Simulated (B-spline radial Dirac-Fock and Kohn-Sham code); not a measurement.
**How the binding energies of Md⁵⁸⁺ add up**

System: the Md⁵⁸⁺ ion in the configuration [Kr] 4d7; nuclear rms radius 5.8921 fm (A = 258).

The computed values come from a radial B-spline solver: multi-electron Dirac-Fock with separately optimised hole states, Breit and Lamb-shift corrections added in first order. No correlation. Energies are counted from the vacuum level. Subshells whose hole state is unreliable or did not converge are left out.

All terms are in eV, carry their sign (relaxation lowers the binding energy) and add up to the binding energy; ⟨r⟩ is the mean radius of the orbital in the initial state.

```
subshell  −ε (Koopmans)  relaxation    Gaunt  retardation  self-energy  vacuum polarisation  binding energy  ⟨r⟩ (bohr)
       K       149880.0      -77.29  -744.30        72.99      -505.24               146.20        148772.3       0.012
      L1        31824.5      -32.37   -97.81         8.13       -88.59                25.18         31639.0       0.049
      L2        30876.7      -38.74  -161.23        14.04       -12.48                 4.22         30682.5       0.039
      L3        24709.4      -30.83   -97.37        24.27        -8.33                -0.69         24596.4       0.050
      M1        10644.0       -9.29   -21.95         1.99       -21.27                 6.12         10599.7       0.126
      M2        10217.5      -10.60   -34.75         2.49        -3.63                 1.15         10172.1       0.118
      M3         8715.1       -8.11   -20.97         5.39        -2.44                -0.21          8688.8       0.137
      M5         7785.4       -9.84   -11.28         1.65         0.45                -0.22          7766.2       0.123
      N1         4842.8       -1.59    -7.20         0.77        -6.84                 1.98          4829.9       0.257
      N2         4642.3       -1.77   -11.00         0.88        -1.15                 0.38          4629.6       0.253
      N3         4152.7       -1.33    -6.62         1.86        -0.81                -0.07          4145.8       0.282
    N4,5         3802.9       -1.46    -3.95         0.66         0.20                -0.07          3798.2       0.277
```

For the deepest level, K (1s), the Breit terms make up -0.451 % of the binding energy, QED -0.241 % and orbital relaxation -0.052 %.

Spin-orbit splittings: 2p 6086.0 eV, 3p 1483.3 eV, 4p 483.8 eV.

Going to the tabulated ground configuration of the next ion removes an electron from N4,5 (4d), computed at 3798.2 eV. NIST lists 3762 ± 6 eV as the ionisation energy of this species (theoretical), -36.24 eV from the computed value. Where a p, d or f shell is open in either ion the computed value averages over both j values and all terms, while the table refers to the lowest levels; that difference holds spin-orbit splitting (largest in heavy or highly charged ions), term energies where several electrons share open shells, and correlation, and it can reach 10 % or more.
